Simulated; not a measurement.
All-electron atom: the californium ion Cf3+ in [Xe] 4f14 5d10 5f9 6s1 6p6 6f1 (not the ground configuration). Method: scalar-relativistic Kohn-Sham, Wu-Cohen GGA, spin-polarised, spherical densities, finite nucleus; open shells are filled with parallel spins first (spin-orbit coupling, left out, can overturn this in heavy ions); Fermi nuclear charge, rms radius 5.84 fm (estimated from 0.836 A^(1/3) + 0.57 fm); computed with a radial shooting solver on a logarithmic mesh with Libxc functionals.

Unscreened Slater integrals over Kohn-Sham orbitals (eV). They are taken over the spin-up orbitals. Empty in this configuration: 6d.

\begin{tabular}{lr}
integral & value \\ \hline
F0(6f,6f) & 5.5718 \\
F2(6f,6f) & 3.0702 \\
F4(6f,6f) & 2.0660 \\
F6(6f,6f) & 1.5353 \\
F0(6f,5f) & 7.1322 \\
F2(6f,5f) & 1.0255 \\
F4(6f,5f) & 0.38592 \\
F6(6f,5f) & 0.22975 \\
G0(6f,5f) & 0.25297 \\
G2(6f,5f) & 0.28264 \\
G4(6f,5f) & 0.21999 \\
G6(6f,5f) & 0.17232 \\
F0(6f,6p) & 6.9743 \\
F2(6f,6p) & 1.5371 \\
G2(6f,6p) & 0.30987 \\
G4(6f,6p) & 0.24113 \\
F0(6f,6s) & 7.0582 \\
G3(6f,6s) & 0.12131 \\
F0(6f,6d) & 6.7736 \\
F2(6f,6d) & 2.3507 \\
F4(6f,6d) & 1.2509 \\
G1(6f,6d) & 1.6929 \\
G3(6f,6d) & 1.0755 \\
G5(6f,6d) & 0.77502 \\
F0(5f,5f) & 22.724 \\
F2(5f,5f) & 11.389 \\
F4(5f,5f) & 7.4647 \\
F6(5f,5f) & 5.4900 \\
F0(5f,6p) & 17.900 \\
F2(5f,6p) & 7.9097 \\
G2(5f,6p) & 4.9805 \\
G4(5f,6p) & 3.7372 \\
F0(5f,6s) & 20.502 \\
G3(5f,6s) & 6.3439 \\
F0(5f,6d) & 13.768 \\
F2(5f,6d) & 4.6822 \\
F4(5f,6d) & 2.5063 \\
G1(5f,6d) & 2.3784 \\
G3(5f,6d) & 1.9030 \\
G5(5f,6d) & 1.4702 \\
F0(6p,6p) & 15.790 \\
F2(6p,6p) & 8.6879 \\
F0(6p,6s) & 17.179 \\
G1(6p,6s) & 10.661 \\
F0(6p,6d) & 12.880 \\
F2(6p,6d) & 6.3591 \\
G1(6p,6d) & 7.0421 \\
G3(6p,6d) & 4.4618 \\
F0(6s,6s) & 19.238 \\
F0(6s,6d) & 13.478 \\
G2(6s,6d) & 3.5282 \\
F0(6d,6d) & 11.298 \\
F2(6d,6d) & 6.1149 \\
F4(6d,6d) & 4.1281 \\
\end{tabular}

Derived for the open shells (J is the average intra-shell exchange parameter used in DFT+U). 5f: F4/F2 = 0.655, F6/F2 = 0.482, J = (286 F2 + 195 F4 + 250 F6)/6435 = 0.9457 eV. 6f: F4/F2 = 0.673, F6/F2 = 0.500, J = (286 F2 + 195 F4 + 250 F6)/6435 = 0.2587 eV.

Time and hardware: the run behind this took 0.5 s of wall time on one thread (processor not recorded).
